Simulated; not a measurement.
Isolated molecules relaxed with PBE0-D4/def2-TZVP; ΔE leaves out vibrations. CCSD(T)/CBS adds triple-zeta CCSD(T) − MP2 to the extrapolated MP2 energy (def2 sets, frozen cores). DFT in def2-TZVPP. B3LYP here is the variant with VWN-RPA as its local correlation; programs differ in this. Each species was taken in one conformer, which may not be the lowest.

`CCO[SiH3]` + `[AlH2][SiH2]O[SiH3]` → `[AlH2][SiH]([SiH3])O[SiH3]` + `CCO`  (formal exchange of groups at the Si–O bond)

`CCO[SiH3]`:

```xyz
12

C     1.470   -0.300    1.207
C     0.650    0.243    0.064
O    -0.634   -0.353    0.084
Si   -1.789    0.011   -1.025
H     1.577   -1.383    1.120
H     2.466    0.150    1.207
H     0.989   -0.078    2.161
H     1.145    0.029   -0.894
H     0.556    1.334    0.147
H    -1.325   -0.315   -2.404
H    -2.126    1.462   -0.987
H    -2.978   -0.801   -0.680
```

`[AlH2][SiH2]O[SiH3]`:

Cartesian coordinates in Å:
```
Al 1.322 2.016 1.423
Si 0.854 0.324 -0.305
O -0.586 -0.428 -0.017
Si -1.597 -1.562 -0.621
H 0.325 2.273 2.633
H 2.659 2.870 1.321
H 0.817 0.936 -1.670
H 1.937 -0.707 -0.364
H -2.800 -1.619 0.245
H -0.932 -2.893 -0.637
H -2.000 -1.210 -2.009
```

`[AlH2][SiH]([SiH3])O[SiH3]`:

```xyz
14

Al    1.911    1.001   -1.963
Si   -0.078    0.449   -0.629
Si    0.021    1.463    1.492
O    -0.275   -1.188   -0.495
Si   -1.186   -2.312    0.269
H     2.228    2.532   -2.252
H     2.894   -0.122   -2.508
H    -1.299    1.031   -1.277
H     0.130    2.936    1.297
H     1.218    1.005    2.250
H    -1.187    1.179    2.314
H    -2.599   -2.233   -0.189
H    -1.146   -2.091    1.740
H    -0.633   -3.651   -0.049
```

`CCO`:

Z-matrix (Å, degrees):
```
C
C 1 1.513
H 1 1.092 2 110.6
H 1 1.093 2 110.8 3 120.4
H 1 1.095 2 111.1 3 -120.1
O 2 1.413 1 112.9 3 56.8
H 2 1.099 1 110.2 3 -178.8
H 2 1.093 1 110.3 3 -60.9
H 6 0.961 2 108.2 1 58.8
```

| level | ΔE (kJ/mol) |
| --- | --- |
| r2SCAN-D4 | 77.3 |
| B3LYP-D4 | 83.5 |
| ωB97X-V | 84.1 |
| PBE0 | 68.9 |
| CCSD(T)/def2-TZVPP | 85.4 |
| HF/def2-QZVPP | 115.8 |
| MP2/def2-QZVPP | 93.4 |
| MP2/CBS(def2) | 92.4 |

Q: What does CCSD(T)/CBS give? (Estimate.)

A: the program gave: +84.7 kJ/mol. The listed levels differ from it by -7.4, -1.2, -0.6, -15.8, 0.7, 31.1, 8.7, 7.7 kJ/mol.

Largest T1 diagnostic among the species: 0.013.

From PBE to PBE0 (25 % exact exchange), in def2-TZVPP and without D4, ΔE moves by +7.4 kJ/mol. In def2-TZVPP, CCSD(T) changes the Hartree–Fock value by −28.4 kJ/mol (the triples alone add −4.1 kJ/mol) and MP2 changes it by −20.6 kJ/mol.

CCSD(T)/CBS has its own doubt, a few kJ/mol and more with outer-core shells, so smaller differences from it don't rank the levels.

Wall times of runs on species here (9 to 14 atoms): PBE0-D4/def2-TZVPP single point (4 runs), 2.2 to 3.7 s each; B3LYP-D4/def2-TZVPP single point (4 runs), 2.5 to 6 s each; wB97X-V/def2-TZVPP single point (4 runs), 5.5 to 8 s each; MP2/def2-QZVPP single point (4 runs), 15 to 26 s each; CCSD(T)/def2-TZVPP single point (4 runs), 30 s to 4.4 min each; PBE0-D4/def2-TZVP vibrational analysis (3 runs), 63 s to 3 min each. They ran on 2 to 4 threads of Arm Neoverse V1 or Intel Xeon 6975P-C (where recorded). Some hosts were shared, and the program was a development build.
